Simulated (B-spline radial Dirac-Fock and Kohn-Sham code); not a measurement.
Energy-loss ionisation edge M2 (3p1/2) of Zr

System: neutral zirconium, configuration [Kr] 4d2 5s2. Method: the first Born approximation with generalised oscillator strengths from a Dirac-Hartree-Slater potential (longitudinal and transverse terms; continuum final states only, so no white lines or fine structure). Computed with a radial atomic solver. The edge is taken at 343.5 eV (tabulated value).

Edge shape dσ/dE in barn per eV:

```
E − edge (eV)  60 kV, 20 mrad  100 kV, 5 mrad  300 kV, 5 mrad
            1            20.0            7.72            7.60
            3            20.9            8.10            7.98
            6            21.7            8.40            8.30
           10            22.3            8.57            8.51
           15            22.6            8.54            8.55
           20            22.5            8.35            8.43
           30            22.0            7.90            8.10
           40            21.5            7.51            7.81
           50            21.0            7.18            7.55
           65            19.9            6.68            7.15
           80            18.7            6.17            6.71
          100            17.1            5.53            6.14
          125            15.3            4.84            5.50
          150            13.6            4.22            4.91
          200            10.6            3.20            3.90
          250            8.38            2.44            3.11
          300            6.63            1.87            2.50
```

For the first setting the maximum lies 15 eV above the edge. The intensity 300 eV above the edge is 29 % of the maximum.
